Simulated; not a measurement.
Po, configuration [Hg] 6p3 7f1 (not the ground configuration). Calculated with a radial shooting solver on a logarithmic mesh with Libxc functionals: scalar-relativistic Kohn-Sham, r2SCAN, spin-unpolarised, spherical densities, finite nucleus; meta-GGA in the generalised Kohn-Sham scheme; Fermi nuclear charge, rms radius 5.5628 fm.

X-ray form factor f0, the Fourier transform of the density (f0(0) = 84):

sin(theta)/lambda (1/angstrom),f0 (electrons)
0.05,81.896
0.1,78.956
0.15,75.059
0.2,70.920
0.25,66.904
0.3,63.120
0.4,56.267
0.5,50.340
0.6,45.302
0.8,37.380
1,31.295
1.25,25.267
1.5,20.776
2,15.627

The calculation behind this needed 0.18 s (wall time) on one thread (processor not recorded).
